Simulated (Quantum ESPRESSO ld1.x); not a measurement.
ld1.x (Quantum ESPRESSO 7.5) input

```
 &input
    atom='U',
    iswitch=1,
    rel=1,
    lsd=1,
    dft='PZ',
    config='[Rn] 5f3 7s0 6d0',
    verbosity='high',
    prefix='ld1',
    max_out_wfc=37,
    file_charge='ld1.rho',
 /
```

Command: `OMP_NUM_THREADS=1 ld1.x < ld1.in > ld1.out`

It prints:

```
     Program LD1 v.7.5 starts

     --------------------------- All-electron run ----------------------------

     scalar relativistic calculation

     atomic number is 92.00
     dft =PZ   lsd =1 sic =0 latt =0  beta=0.20 tr2=1.0E-14
     Exchange-correlation= PZ
                           (   1   1   0   0   0   0   0)
     mesh =2141 r(mesh) =  99.30654 a.u. xmin = -8.00 dx = 0.00800
     1 Ry =  13.60569312 eV, c = 137.03599908

     n l     nl                  e(Ry)          e(Ha)          e(eV)
     1 0     1S 1( 1.00)   -8529.331123341   -4264.665561671-116047.4618086
     2 0     2S 1( 1.00)   -1596.216521364    -798.108260682 -21717.6321475
     2 1     2P 1( 3.00)   -1326.008861580    -663.004430790 -18041.2696490
     3 0     3S 1( 1.00)    -404.242350335    -202.121175168  -5499.9973660
     3 1     3P 1( 3.00)    -329.285612592    -164.642806296  -4480.1589947
     4 0     4S 1( 1.00)    -104.194830736     -52.097415368  -1417.6428920
     4 1     4P 1( 3.00)     -79.718859832     -39.859429916  -1084.6303430
     3 2     3D 1( 5.00)    -264.392089641    -132.196044821  -3597.2376358
     5 0     5S 1( 1.00)     -24.507459710     -12.253729855   -333.4409760
     5 1     5P 1( 3.00)     -16.930383620      -8.465191810   -230.3496040
     4 2     4D 1( 5.00)     -55.152363759     -27.576181880   -750.3861363
     6 0     6S 1( 1.00)      -5.251262946      -2.625631473    -71.4470721
     5 2     5D 1( 5.00)      -8.991035481      -4.495517740   -122.3292696
     4 3     4F 1( 7.00)     -29.095237023     -14.547618511   -395.8608663
     6 1     6P 1( 3.00)      -3.399789075      -1.699894537    -46.2564868
     5 3     5F 1( 3.00)      -1.954171340      -0.977085670    -26.5878556
     7 0     7S 1( 0.00)      -1.625639372      -0.812819686    -22.1179504
     6 2     6D 1( 0.00)      -1.671562208      -0.835781104    -22.7427624
     1 0     1S 2( 1.00)   -8529.331248041   -4264.665624021-116047.4635052
     2 0     2S 2( 1.00)   -1596.215643452    -798.107821726 -21717.6202029
     2 1     2P 2( 3.00)   -1326.008091738    -663.004045869 -18041.2591748
     3 0     3S 2( 1.00)    -404.223535991    -202.111767995  -5499.7413838
     3 1     3P 2( 3.00)    -329.266235466    -164.633117733  -4479.8953555
     4 0     4S 2( 1.00)    -104.180584831     -52.090292415  -1417.4490666
     4 1     4P 2( 3.00)     -79.705780182     -39.852890091  -1084.4523853
     3 2     3D 2( 5.00)    -264.376563199    -132.188281600  -3597.0263878
     5 0     5S 2( 1.00)     -24.441686155     -12.220843078   -332.5460812
     5 1     5P 2( 3.00)     -16.845461926      -8.422730963   -229.1941855
     4 2     4D 2( 5.00)     -55.138135785     -27.569067893   -750.1925549
     6 0     6S 2( 1.00)      -5.139823260      -2.569911630    -69.9308580
     5 2     5D 2( 5.00)      -8.885888752      -4.442944376   -120.8986755
     4 3     4F 2( 7.00)     -29.075120223     -14.537560112   -395.5871633
     6 1     6P 2( 3.00)      -3.311188520      -1.655594260    -45.0510149
     5 3     5F 2( 0.00)      -1.845528865      -0.922764433    -25.1096994
     7 0     7S 2( 0.00)      -1.596181192      -0.798090596    -21.7171515
     6 2     6D 2( 0.00)      -1.622381364      -0.811190682    -22.0736230

     final scf error:  3.6E-16 reached in  30 iterations

     Etot =  -55927.546359 Ry,  -27963.773179 Ha, -760933.032879 eV
     Total magnetization:    3.00 Bohr mag.

     Ekin =   65845.741093 Ry,   32922.870547 Ha,  895876.946772 eV
     Encl = -141529.673765 Ry,  -70764.836883 Ha,-1925609.309051 eV
     Eh   =   20671.298123 Ry,   10335.649062 Ha,  281247.338722 eV
     Exc  =    -914.911810 Ry,    -457.455905 Ha,  -12448.009322 eV

     normalization and overlap integrals

     s(1S/1S) =  1.000000  <r> =   0.0136  <r2> =    0.0003  r(max) =   0.0081
     s(1S/2S) = -0.054186
     s(1S/3S) = -0.023680
     s(1S/4S) = -0.012034
     s(1S/5S) = -0.006047
     s(1S/6S) = -0.002727
     s(1S/7S) = -0.001217
     s(2S/2S) =  1.000000  <r> =   0.0573  <r2> =    0.0039  r(max) =   0.0481
     s(2S/3S) = -0.015602
     s(2S/4S) = -0.007536
     s(2S/5S) = -0.003742
     s(2S/6S) = -0.001683
     s(2S/7S) = -0.000751
     s(2P/2P) =  1.000000  <r> =   0.0534  <r2> =    0.0035  r(max) =   0.0413
     s(2P/3P) = -0.011749
     s(2P/4P) = -0.005410
     s(2P/5P) = -0.002569
     s(2P/6P) = -0.001050
     s(3S/3S) =  1.000000  <r> =   0.1479  <r2> =    0.0250  r(max) =   0.1362
     s(3S/4S) = -0.005599
     s(3S/5S) = -0.002670
     s(3S/6S) = -0.001191
     s(3S/7S) = -0.000530
     s(3P/3P) =  1.000000  <r> =   0.1522  <r2> =    0.0269  r(max) =   0.1395
     s(3P/4P) = -0.004593
     s(3P/5P) = -0.002095
     s(3P/6P) = -0.000850
     s(4S/4S) =  1.000000  <r> =   0.3203  <r2> =    0.1157  r(max) =   0.3055
     s(4S/5S) = -0.001954
     s(4S/6S) = -0.000848
     s(4S/7S) = -0.000376
     s(4P/4P) =  1.000000  <r> =   0.3452  <r2> =    0.1353  r(max) =   0.3257
     s(4P/5P) = -0.001567
     s(4P/6P) = -0.000620
     s(3D/3D) =  1.000000  <r> =   0.1384  <r2> =    0.0224  r(max) =   0.1142
     s(3D/4D) = -0.003378
     s(3D/5D) = -0.001360
     s(3D/6D) = -0.000437
     s(5S/5S) =  1.000000  <r> =   0.6668  <r2> =    0.4969  r(max) =   0.6327
     s(5S/6S) = -0.000561
     s(5S/7S) = -0.000245
     s(5P/5P) =  1.000000  <r> =   0.7517  <r2> =    0.6341  r(max) =   0.7020
     s(5P/6P) = -0.000402
     s(4D/4D) =  1.000000  <r> =   0.3582  <r2> =    0.1476  r(max) =   0.3283
     s(4D/5D) = -0.001135
     s(4D/6D) = -0.000358
     s(6S/6S) =  1.000000  <r> =   1.4608  <r2> =    2.3796  r(max) =   1.3421
     s(6S/7S) = -0.000137
     s(5D/5D) =  1.000000  <r> =   0.8843  <r2> =    0.8880  r(max) =   0.7979
     s(5D/6D) = -0.000222
     s(4F/4F) =  1.000000  <r> =   0.3547  <r2> =    0.1473  r(max) =   0.2843
     s(4F/5F) = -0.000547
     s(6P/6P) =  1.000000  <r> =   1.7770  <r2> =    3.5342  r(max) =   1.6003
     s(5F/5F) =  1.000000  <r> =   1.4026  <r2> =    2.3776  r(max) =   1.0642
     s(7S/7S) =  1.000000  <r> =   3.2231  <r2> =   11.5177  r(max) =   3.0108
     s(6D/6D) =  1.000000  <r> =   2.5169  <r2> =    7.1440  r(max) =   2.1863
     s(1S/1S) =  1.000000  <r> =   0.0136  <r2> =    0.0003  r(max) =   0.0081
     s(1S/2S) = -0.054186
     s(1S/3S) = -0.023681
     s(1S/4S) = -0.012033
     s(1S/5S) = -0.006057
     s(1S/6S) = -0.002712
     s(1S/7S) = -0.001201
     s(2S/2S) =  1.000000  <r> =   0.0573  <r2> =    0.0039  r(max) =   0.0481
     s(2S/3S) = -0.015602
     s(2S/4S) = -0.007536
     s(2S/5S) = -0.003748
     s(2S/6S) = -0.001673
     s(2S/7S) = -0.000741
     s(2P/2P) =  1.000000  <r> =   0.0534  <r2> =    0.0035  r(max) =   0.0413
     s(2P/3P) = -0.011750
     s(2P/4P) = -0.005410
     s(2P/5P) = -0.002574
     s(2P/6P) = -0.001037
     s(3S/3S) =  1.000000  <r> =   0.1479  <r2> =    0.0250  r(max) =   0.1362
     s(3S/4S) = -0.005599
     s(3S/5S) = -0.002675
     s(3S/6S) = -0.001184
     s(3S/7S) = -0.000523
     s(3P/3P) =  1.000000  <r> =   0.1522  <r2> =    0.0269  r(max) =   0.1395
     s(3P/4P) = -0.004593
     s(3P/5P) = -0.002099
     s(3P/6P) = -0.000839
     s(4S/4S) =  1.000000  <r> =   0.3203  <r2> =    0.1157  r(max) =   0.3055
     s(4S/5S) = -0.001956
     s(4S/6S) = -0.000843
     s(4S/7S) = -0.000371
     s(4P/4P) =  1.000000  <r> =   0.3452  <r2> =    0.1353  r(max) =   0.3257
     s(4P/5P) = -0.001570
     s(4P/6P) = -0.000613
     s(3D/3D) =  1.000000  <r> =   0.1384  <r2> =    0.0224  r(max) =   0.1142
     s(3D/4D) = -0.003378
     s(3D/5D) = -0.001364
     s(3D/6D) = -0.000426
     s(5S/5S) =  1.000000  <r> =   0.6661  <r2> =    0.4958  r(max) =   0.6327
     s(5S/6S) = -0.000559
     s(5S/7S) = -0.000242
     s(5P/5P) =  1.000000  <r> =   0.7506  <r2> =    0.6323  r(max) =   0.7020
     s(5P/6P) = -0.000398
     s(4D/4D) =  1.000000  <r> =   0.3582  <r2> =    0.1476  r(max) =   0.3283
     s(4D/5D) = -0.001139
     s(4D/6D) = -0.000348
     s(6S/6S) =  1.000000  <r> =   1.4665  <r2> =    2.3992  r(max) =   1.3421
     s(6S/7S) = -0.000134
     s(5D/5D) =  1.000000  <r> =   0.8827  <r2> =    0.8852  r(max) =   0.7979
     s(5D/6D) = -0.000217
     s(4F/4F) =  1.000000  <r> =   0.3546  <r2> =    0.1473  r(max) =   0.2843
     s(4F/5F) = -0.000543
     s(6P/6P) =  1.000000  <r> =   1.7909  <r2> =    3.5914  r(max) =   1.6132
     s(5F/5F) =  1.000000  <r> =   1.4231  <r2> =    2.4620  r(max) =   1.0557
     s(7S/7S) =  1.000000  <r> =   3.2568  <r2> =   11.7615  r(max) =   3.0350
     s(6D/6D) =  1.000000  <r> =   2.5570  <r2> =    7.3759  r(max) =   2.2216

     ------------------------ End of All-electron run ------------------------
```

Run on one thread of a shared host, so times are rough (Intel(R) Xeon(R) Processor @ 2.60GHz): 0.93 s of CPU time, 0.97 s wall, 30 iterations on 2141 mesh points.
